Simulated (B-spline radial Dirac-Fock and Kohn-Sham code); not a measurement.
Calculated with a radial B-spline solver, using relaxed Dirac-Fock hole states (ΔSCF) with Breit and QED corrections and a finite nucleus. Free atoms and ions in their tabulated ground configurations, energies from the vacuum level.

Question: Order these levels by binding energy, lowest first.
A. Md⁴⁺ 4d5/2
B. Er⁴⁺ 3d5/2
C. Se³⁺ 2p1/2
D. Cf²⁺ 4d5/2
E. Nb⁺ 2p3/2
F. No⁴⁺ 4d3/2

Answer: D (955.6 eV), A (1097.7 eV), F (1207.6 eV), B (1473.7 eV), C (1524.2 eV), E (2384.2 eV).
